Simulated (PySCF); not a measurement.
The PySCF input:
```python
from pyscf import gto, scf, dft

mol = gto.Mole()
mol.atom = '''
    Se    0.001365    0.001249    0.686465
    Cl    1.041334    1.259457   -0.690832
    Cl   -1.044063   -1.261955   -0.682097
'''
mol.basis = 'cc-pvdz'
mol.charge = 0
mol.spin = 0
mol.verbose = 4
mol.build()

mf = dft.RKS(mol)
mf.xc = 'pbe0'
mf.kernel()
```

Problem. What is the computed dipole moment (PBE0/cc-pVDZ run with PySCF)?

Solution. 1.18 D

Problem. Estimate the Mulliken (on the basis functions themselves) charges in atom order that PBE0/cc-pVDZ returns for this input.

Solution. Se1 0.28, Cl2 -0.14, Cl3 -0.14

Problem. Give the nuclear repulsion energy at the level PBE0/cc-pVDZ.

Solution. 333.1576 Eh

Problem. What HOMO-LUMO gap does PBE0/cc-pVDZ give?

Solution. 4.52 eV
